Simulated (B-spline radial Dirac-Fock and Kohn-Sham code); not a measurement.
Binding energies of Np⁶³⁺

System: the Np⁶³⁺ ion in the configuration [Ar] 3d10 4s2; nuclear rms radius 5.7436 fm (A = 237).

Level of theory: Dirac-Fock (average of configuration) total-energy differences with a finite nucleus, the Breit interaction including its frequency dependence, and self-energy and vacuum-polarisation corrections; a B-spline atomic structure program. No correlation. Energies are counted from the vacuum level.

All terms are in eV, carry their sign (relaxation lowers the binding energy) and add up to the binding energy; ⟨r⟩ is the mean radius of the orbital in the initial state.

```csv
subshell,−ε (Koopmans),relaxation,Breit,self-energy,vacuum polarisation,binding energy,⟨r⟩ (bohr)
1s,123528.9,-60.02,-496.68,-356.90,90.55,122705.8,0.013
2s,26510.4,-21.63,-63.26,-59.10,14.46,26380.8,0.055
2p1/2,25701.2,-26.71,-103.92,-5.60,1.76,25566.7,0.045
2p3/2,21636.8,-21.34,-55.57,-5.57,-0.42,21553.9,0.055
3s,9496.4,-3.70,-14.37,-14.51,3.52,9467.3,0.142
3p1/2,9137.3,-4.60,-23.27,-1.82,0.48,9108.1,0.133
3p3/2,8145.5,-3.39,-12.16,-1.64,-0.13,8128.1,0.150
3d3/2,7610.3,-4.98,-10.91,0.80,-0.15,7595.0,0.129
3d5/2,7408.6,-4.42,-7.58,0.29,-0.14,7396.7,0.134
4s,4667.4,-0.34,-5.04,-4.99,1.21,4658.3,0.281
```

For the deepest level, K (1s), the Breit terms make up -0.405 % of the binding energy, QED -0.217 % and orbital relaxation -0.049 %.

Going to the tabulated ground configuration of the next ion removes an electron from N1 (4s), computed at 4658.3 eV. NIST lists 4658 ± 19 eV as the ionisation energy of this species (theoretical), -0.25 eV from the computed value, within the stated uncertainty.
